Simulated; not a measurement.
Reactions of ClGeH3O3 (`[OH][Ge]([OH])([OH])[Cl]`).

Calculated with an electronic-structure code (gas phase, PBE0-D4/def2-TZVP geometries, no zero-point term in ΔE). CCSD(T)/CBS is the MP2 limit (def2-TZVPP, def2-QZVPP) plus CCSD(T) − MP2 in def2-TZVPP, frozen cores. This one scheme is used for every species, atoms too. DFT in def2-TZVPP. B3LYP here is the variant with VWN-RPA as its local correlation; programs differ in this. Open shells (•) are unrestricted, without spin–orbit coupling. Spin–orbit coupling would lower the free atoms: a little for Cl. def2 core potentials past Kr. Bonds to Br, Ge, Sb are less sure, by a few kJ/mol each and by 10 to 20 or more in all where they break to atoms, as the def2 sets lack core-valence functions. Scalar relativity is left out up to krypton. Each species was taken in one conformer, which may not be the lowest.

| reaction | B3LYP-D4 (eV) | HF/CBS(def2) (eV) | ωB97M-V (eV) | CCSD(T)/CBS(def2) (eV) |
| --- | --- | --- | --- | --- |
| `[OH][Ge]([OH])([OH])[Cl]` + `N[SiH]([SiH3])Br` → `[OH][Ge]([OH])([SiH3])[Cl]` + `N[SiH](O)Br` | -0.97 | -0.92 | -0.98 | -0.95 |
| `[OH][Ge]([OH])([OH])[Cl]` + CH₄ → `[CH3][Ge]([OH])([OH])[Cl]` + H₂O | 0.42 | 0.58 | 0.40 | 0.35 |
| `[OH][Ge]([OH])([OH])[Cl]` + `[CH3][Sb]([CH3])[SiH3]` → `[OH][Ge]([OH])([SiH3])[Cl]` + `[CH3][Sb]([CH3])[OH]` | 0.27 | 0.43 | 0.33 | 0.32 |
| `[OH][Ge]([OH])([OH])[Cl]` + `SC1COC1` → `[OH][Ge]([OH])([SH])[Cl]` + `OC1COC1` | 0.17 | 0.27 | 0.20 | 0.25 |
| `[OH][Ge]([OH])([OH])[Cl]` + `Cl[SiH2][O][GeH3]` → `[OH][GeH]([OH])[Cl]` + `O[SiH](Cl)[O][GeH3]` | -0.82 | -0.79 | -0.83 | -0.81 |
| `[OH][Ge]([OH])([OH])[Cl]` → Cl• + `[OH][Ge]([OH])[OH]`• | 4.12 | 3.39 | 4.37 | 4.48 |
| `[OH][Ge]([OH])([OH])[Cl]` + SiH₄ → `[OH][Ge]([OH])([OH])[SiH3]` + HCl | 0.62 | 0.92 | 0.68 | 0.62 |
| `[OH][Ge]([OH])([OH])[Cl]` + `CCCC(C)=O` → `[CH3][Ge]([OH])([OH])[Cl]` + `CCCC(=O)O` | -0.20 | -0.09 | -0.21 | -0.15 |
| `[OH][Ge]([OH])([OH])[Cl]` + H₂ → `[OH][GeH]([OH])[OH]` + HCl | 0.61 | 0.52 | 0.60 | 0.58 |
| `[OH][Ge]([OH])([OH])[Cl]` + CH₄ → `[CH3][Ge]([OH])([OH])[OH]` + HCl | 0.85 | 0.97 | 0.82 | 0.76 |

Largest T1 diagnostic: 0.015, for `[OH][Ge]([OH])[OH]`•.

Wall times of runs on species here (2 to 16 atoms): PBE0-D4/def2-TZVPP single point (24 runs), 0.05 to 7.5 s each on 2 to 4 threads, plus one NVIDIA H100 GPU for 2 of the runs; B97M-V/def2-TZVPP single point (17 runs), 0.15 to 20 s each on 2 to 4 threads; MP2/def2-QZVPP single point (18 runs), 2.8 to 54 s each on 2 to 4 threads, plus one NVIDIA H100 GPU for 5 of the runs; PBE0-D4/def2-TZVP vibrational analysis (17 runs), 0.15 s to 7.6 min each on 2 to 4 threads. They ran on various AMD EPYC, Arm Neoverse and Intel Xeon processors (where recorded). Some hosts and some GPUs were shared with other jobs. The program was a development build.
